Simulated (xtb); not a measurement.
xtb input (GFN1-xTB):

```bash
xtb mol.xyz --gfn 1 --sp --chrg 1 --uhf 0
```
mol.xyz:
```
4

Mo     0.25311714     0.05364568     0.34276854
O      1.52642633    -0.74755070    -0.34803102
O     -0.54175153    -1.09331703     1.23332807
Cl    -1.08872461     0.73375431    -1.26345029
```

Output:

```
           -------------------------------------------------
          |                Calculation Setup                |
           -------------------------------------------------

           -------------------------------------------------
          |                 G F N 1 - x T B                 |
           -------------------------------------------------

        Reference                      10.1021/acs.jctc.7b00118
      * Hamiltonian:
        H0-scaling (s, p, d)           1.850000    2.250000    2.000000
        zeta-weighting                 0.000000
      * Dispersion:
        s8                             2.400000
        a1                             0.630000
        a2                             5.000000
        s9                             0.000000
      * Repulsion:
        kExp                           1.500000
        rExp                           1.000000
      * Coulomb:
        alpha                          2.000000
        third order                    atomic
        anisotropic                    false
      * Halogen bond correction:
        rad-scale                      1.300000
        damping                        0.440000

          ...................................................
          :                      SETUP                      :
          :.................................................:
          :  # basis functions                  28          :
          :  # atomic orbitals                  26          :
          :  # shells                           10          :
          :  # electrons                        24          :
          :  # halogen bonds                     2          :
          :  max. iterations                   250          :
          :  Hamiltonian                  GFN1-xTB          :
          :  restarted?                      false          :
          :  GBSA solvation                  false          :
          :  PC potential                    false          :
          :  electronic temp.          300.0000000     K    :
          :  accuracy                    1.0000000          :
          :  -> integral cutoff          0.2500000E+02      :
          :  -> integral neglect         0.1000000E-07      :
          :  -> SCF convergence          0.1000000E-05 Eh   :
          :  -> wf. convergence          0.2000000E-04 e    :
          :  Broyden damping             0.4000000          :
          :  net charge                          1          :
          :  unpaired electrons                  0          :
          ...................................................

 iter      E             dE          RMSdq      gap      omega  full diag
   1    -15.1471728 -0.151472E+02  0.129E+01    2.99       0.0  T
   2    -15.2852532 -0.138080E+00  0.570E+00    1.96       1.0  T
   3    -15.3330057 -0.477525E-01  0.441E+00    2.68       1.0  T
   4    -15.3459087 -0.129030E-01  0.772E-01    2.48       1.0  T
   5    -15.3480793 -0.217062E-02  0.927E-02    2.54       1.0  T
   6    -15.3480385  0.408489E-04  0.143E-01    2.55       1.0  T
   7    -15.3480905 -0.520501E-04  0.655E-04    2.54      76.4  T
   8    -15.3480905 -0.188133E-08  0.305E-04    2.54     164.0  T
   9    -15.3480905 -0.194845E-09  0.993E-05    2.54     503.4  T
  10    -15.3480905 -0.265494E-10  0.606E-07    2.54   82466.0  T

   *** convergence criteria satisfied after 10 iterations ***

         #    Occupation            Energy/Eh            Energy/eV
      -------------------------------------------------------------
         1        2.0000           -1.2025142             -32.7221
       ...           ...                  ...                  ...
         6        2.0000           -0.7735464             -21.0493
         7        2.0000           -0.7646200             -20.8064
         8        2.0000           -0.7556493             -20.5623
         9        2.0000           -0.7348924             -19.9974
        10        2.0000           -0.7348824             -19.9972
        11        2.0000           -0.7229232             -19.6717
        12        2.0000           -0.7133959             -19.4125 (HOMO)
        13                         -0.6201042             -16.8739 (LUMO)
        14                         -0.5637109             -15.3394
        15                         -0.5375960             -14.6287
        16                         -0.4753324             -12.9345
        17                         -0.4725133             -12.8577
       ...                                ...                  ...
        26                          0.0503261               1.3694
      -------------------------------------------------------------
                  HL-Gap            0.0932917 Eh            2.5386 eV
             Fermi-level           -0.6667500 Eh          -18.1432 eV

 SCC (total)                   0 d,  0 h,  0 min,  0.003 sec
 SCC setup                      ...        0 min,  0.000 sec (  2.163%)
 Dispersion                     ...        0 min,  0.000 sec (  0.890%)
 classical contributions        ...        0 min,  0.000 sec (  0.479%)
 integral evaluation            ...        0 min,  0.001 sec ( 24.357%)
 iterations                     ...        0 min,  0.001 sec ( 38.006%)
 molecular gradient             ...        0 min,  0.001 sec ( 30.933%)
 printout                       ...        0 min,  0.000 sec (  2.891%)

         :::::::::::::::::::::::::::::::::::::::::::::::::::::
         ::                     SUMMARY                     ::
         :::::::::::::::::::::::::::::::::::::::::::::::::::::
         :: total energy             -15.270988861775 Eh    ::
         :: gradient norm              0.039278853558 Eh/a0 ::
         :: HOMO-LUMO gap              2.538597258984 eV    ::
         ::.................................................::
         :: SCC energy               -15.348090545496 Eh    ::
         :: -> electrostatic           0.355954941348 Eh    ::
         :: repulsion energy           0.078492096726 Eh    ::
         :: dispersion energy         -0.001390413005 Eh    ::
         :: halogen bond corr.         0.000000000000 Eh    ::
         :: add. restraining           0.000000000000 Eh    ::
         :: total charge               1.000000000000 e     ::
         :::::::::::::::::::::::::::::::::::::::::::::::::::::

           -------------------------------------------------
          |                Property Printout                |
           -------------------------------------------------

    * Orbital Energies and Occupations

         #    Occupation            Energy/Eh            Energy/eV
      -------------------------------------------------------------
         1        2.0000           -1.2025142             -32.7221
         2        2.0000           -0.9979121             -27.1546
         3        2.0000           -0.9741534             -26.5081
         4        2.0000           -0.7923117             -21.5599
         5        2.0000           -0.7786519             -21.1882
         6        2.0000           -0.7735464             -21.0493
         7        2.0000           -0.7646200             -20.8064
         8        2.0000           -0.7556493             -20.5623
         9        2.0000           -0.7348924             -19.9974
        10        2.0000           -0.7348824             -19.9972
        11        2.0000           -0.7229232             -19.6717
        12        2.0000           -0.7133959             -19.4125 (HOMO)
        13                         -0.6201042             -16.8739 (LUMO)
        14                         -0.5637109             -15.3394
        15                         -0.5375960             -14.6287
        16                         -0.4753324             -12.9345
Note: The following floating-point exceptions are signalling: IEEE_DENORMAL
normal termination of xtb
        17                         -0.4725133             -12.8577
        18                         -0.3911169             -10.6428
        19                         -0.3247971              -8.8382
        20                         -0.3236524              -8.8070
        21                         -0.3066769              -8.3451
        22                         -0.2888693              -7.8605
        23                         -0.2885445              -7.8517
       ...                                ...                  ...
        26                          0.0503261               1.3694
      -------------------------------------------------------------
                  HL-Gap            0.0932917 Eh            2.5386 eV
             Fermi-level           -0.6667500 Eh          -18.1432 eV

  Mulliken/CM5 charges         n(s)   n(p)   n(d)
     1Mo    2.03719  2.60333   0.707  1.025  2.230
     2O    -0.55334 -0.79512   1.679  4.874  0.000
     3O    -0.55335 -0.79512   1.679  4.874  0.000
     4Cl    0.06950 -0.01309   1.871  5.072 -0.012

Wiberg/Mayer (AO) data.
largest (>0.10) Wiberg bond orders for each atom

 ---------------------------------------------------------------------------
     #   Z sym  total        # sym  WBO       # sym  WBO       # sym  WBO
 ---------------------------------------------------------------------------
     1  42 Mo   5.883 --     2 O    2.151     3 O    2.151     4 Cl   1.582
     2   8 O    2.321 --     1 Mo   2.151
     3   8 O    2.321 --     1 Mo   2.151
     4  17 Cl   1.730 --     1 Mo   1.582
 ---------------------------------------------------------------------------

Topologies differ in total number of bonds
Writing topology from bond orders to xtbtopo.mol

 dipole moment from electron density (au)
     X       Y       Z
   0.1126   3.6374   0.9426  total (Debye):    9.555

           -------------------------------------------------
          | TOTAL ENERGY              -15.270988861775 Eh   |
          | GRADIENT NORM               0.039278853558 Eh/α |
          | HOMO-LUMO GAP               2.538597258984 eV   |
           -------------------------------------------------

------------------------------------------------------------------------
------------------------------------------------------------------------
 total:
 SCF:
```
